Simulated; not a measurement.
Consider the substitution at a C–C bond: `C[C@@H]1O[C@H]1C` + `COB(N)O` → `COB(N)OC` + `CC1CO1`.

Calculated with an electronic-structure code (gas phase, PBE0-D4/def2-TZVP geometries, no zero-point term in ΔE). CBS: MP2 limit from def2 TZ/QZ plus the TZ coupled-cluster correction, frozen cores. DFT in def2-TZVPP. B3LYP here is the variant with VWN-RPA as its local correlation; programs differ in this. Each species was taken in one conformer, which may not be the lowest.

`C[C@@H]1O[C@H]1C`:

Z-matrix (Å, degrees):
```
C
C 1 1.495
H 1 1.091 2 110.6
H 1 1.093 2 110.6 3 120.5
H 1 1.093 2 110.7 3 -120.0
O 2 1.423 1 116.7 3 44.4
C 2 1.460 1 122.8 3 -24.5
H 2 1.091 1 115.6 3 -178.7
C 7 1.495 2 122.8 1 -152.7
H 7 1.091 2 116.6 1 1.2
H 9 1.093 7 110.6 2 96.0
H 9 1.093 7 110.6 2 -144.4
H 9 1.091 7 110.6 2 -24.4
```

`COB(N)O`:

```xyz
11

C     1.123    0.904    0.654
O     0.439    0.697   -0.554
B    -0.528   -0.275   -0.660
N    -0.902   -1.120    0.405
O    -1.156   -0.423   -1.871
H     1.678    0.010    0.962
H     1.837    1.715    0.506
H     0.439    1.191    1.461
H    -0.500   -1.085    1.322
H    -1.613   -1.818    0.288
H    -0.818    0.204   -2.513
```

`COB(N)OC`:

```xyz
14

C     0.571   -1.944    0.176
O    -0.016   -0.701    0.457
B     0.113    0.351   -0.417
N     0.826    0.267   -1.632
O    -0.477    1.543   -0.097
C    -1.199    1.676    1.105
H     0.342   -2.622    0.999
H     1.661   -1.866    0.089
H     0.174   -2.379   -0.749
H     0.897    1.059   -2.244
H     1.293   -0.556   -1.960
H    -2.044    0.983    1.145
H    -0.564    1.492    1.977
H    -1.576    2.699    1.151
```

`CC1CO1`:

```xyz
10

C     0.521    1.032   -0.471
C    -0.375   -0.158   -0.345
C    -0.250   -1.113    0.751
O    -1.294   -0.152    0.739
H     0.912    1.322    0.506
H     1.362    0.810   -1.133
H    -0.023    1.883   -0.889
H    -0.808   -0.525   -1.276
H     0.518   -0.954    1.504
H    -0.565   -2.144    0.614
```

Task: Is it downhill or uphill in electronic energy at CCSD(T)/CBS, and by how much? (Estimate.)

Result: The calculation gave: Uphill: ΔE = +76.5 kJ/mol.

Task: What do these levels give: B3LYP-D4, B2PLYP, PBE, PBE0, CCSD/def2-TZVPP, MP2/CBS(def2)? (An estimate is asked.)

Result: Computed: B3LYP-D4 69.1, B2PLYP 72.5, PBE 73.8, PBE0 75.5, CCSD/def2-TZVPP 74.0, MP2/CBS(def2) 82.2 kJ/mol.

Largest T1 diagnostic among the species: 0.011.

In def2-TZVPP, CCSD(T) changes the Hartree–Fock value by +8.8 kJ/mol (the triples alone add +0.7 kJ/mol) and MP2 changes it by +14.5 kJ/mol.

Wall-clock times of runs on species here (10 to 14 atoms): PBE0-D4/def2-TZVPP single point (4 runs), 2 to 4.4 s each; B3LYP-D4/def2-TZVPP single point (4 runs), 3 to 7 s each; PBE0-D4/def2-TZVP relaxation (4 runs), 19 to 76 s each; PBE0-D4/def2-TZVP vibrational analysis (3 runs), 1.9 to 3.2 min each; CCSD(T)/def2-TZVPP single point (4 runs), 2.1 to 4.2 min each. They ran on 2 to 8 threads of Arm Neoverse V1 or Arm Neoverse V2 (where recorded). Some hosts were shared, and the program was a development build.
